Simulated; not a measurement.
All-electron atom: Bk12+ in [Hg] 5f3 6p2.

Method: scalar-relativistic Kohn-Sham, BLYP, spin-unpolarised, spherical densities, finite nucleus; Fermi nuclear charge, rms radius 5.82 fm (estimated from 0.836 A^(1/3) + 0.57 fm); computed with a radial shooting solver on a logarithmic mesh with Libxc functionals.

Energy parts (hartree):
| part | energy |
|---|---|
| total | -32010.8190 |
| kinetic | 38506.3773 |
| electron-nucleus | -81162.0060 |
| Hartree | 11157.7292 |
| exchange-correlation | -512.9196 |

Orbitals (lengths in bohr, moments of r in powers of bohr; <r^-3> diverges for s and p1/2; r(90%) holds 90 % of the orbital's charge):
| orbital | occ. | eigenvalue (hartree) | <r^4> | <r^-3> | <r> | r(90%) |
|---|---|---|---|---|---|---|
| 1s | 2 | -4861.199 | 1.471e-07 | - | 0.01260 | 0.0235 |
| 2s | 2 | -934.2100 | 0.00001960 | - | 0.05284 | 0.0828 |
| 2p | 6 | -762.7280 | 0.00001886 | 59700 | 0.04999 | 0.0819 |
| 3s | 2 | -245.6577 | 0.0006889 | - | 0.1365 | 0.201 |
| 3p | 6 | -198.6301 | 0.0008564 | 14790 | 0.1419 | 0.212 |
| 3d | 10 | -161.0087 | 0.0006662 | 1562 | 0.1295 | 0.200 |
| 4s | 2 | -70.15801 | 0.01352 | - | 0.2937 | 0.420 |
| 4p | 6 | -54.81269 | 0.01926 | 4006 | 0.3186 | 0.459 |
| 4d | 10 | -40.49334 | 0.02376 | 389.9 | 0.3295 | 0.486 |
| 4f | 14 | -25.75285 | 0.02492 | 89.27 | 0.3207 | 0.493 |
| 5s | 2 | -21.72471 | 0.2203 | - | 0.5973 | 0.840 |
| 5p | 6 | -16.78611 | 0.3569 | 1035 | 0.6708 | 0.949 |
| 5d | 10 | -11.84899 | 0.6263 | 87.39 | 0.7627 | 1.10 |
| 5f | 3 | -7.11517 | 1.600 | 13.92 | 0.9405 | 1.40 |
| 6s | 2 | -8.60374 | 3.197 | - | 1.178 | 1.64 |
| 6p | 2 | -7.04173 | 5.445 | 274.3 | 1.345 | 1.87 |

The highest occupied level is 6p at -191.62 eV. The density falls to 0.001 e/bohr^3 at r = 2.52 bohr. For comparison, the ionisation energy in NIST's Atomic Spectra Database is 218 eV (theoretical). In exact Kohn-Sham theory the highest level is minus the ionisation energy, but local and semilocal functionals leave it too shallow, through self-interaction and a potential that decays too fast; potentials with the right tail come closer.

Beside tabulated values, note that spin-unpolarised runs miss the spin-polarisation part of the exchange energy of open shells, and scalar-relativistic runs lack spin-orbit coupling.

Cost: the run behind this took 0.13 s of wall time on one thread (processor not recorded).
